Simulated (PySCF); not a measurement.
# Finite-field polarisability of Rh²⁺ (rhodium, charge +2)

[Kr] 4d7, high-spin 4F determinant. Computed with PySCF 2.14 in ANO-RCC-VTZP, with scalar relativity by spin-free X2C-1e. Frozen: [Kr]. Energy changes in a uniform field (μhartree):

| axis | F (au) | HF | MP2 | CCSD | CCSD(T) |
| --- | --- | --- | --- | --- | --- |
| x | 0.0056 | -99.247 | -102.548 | -102.430 | -103.015 |
| x | 0.0112 | -397.083 | -410.305 | -409.835 | -412.181 |
| y | 0.0056 | -99.247 | -102.548 | -102.430 | -103.015 |
| y | 0.0112 | -397.083 | -410.305 | -409.835 | -412.181 |
| z | 0.0056 | -99.252 | -102.553 | -102.436 | -103.021 |
| z | 0.0112 | -397.155 | -410.392 | -409.924 | -412.273 |

Derive α along x at CCSD(T) from the two fields.

With ΔE = −αF²/2 − γF⁴/24, α = −(16 ΔE(F) − ΔE(2F))/(6F²) = 6.569 bohr³.

And the mean polarisability at each level?

HF 6.329, MP2 6.539, CCSD 6.532, CCSD(T) 6.569 bohr³.

The basis has no added diffuse functions, which lowers α.
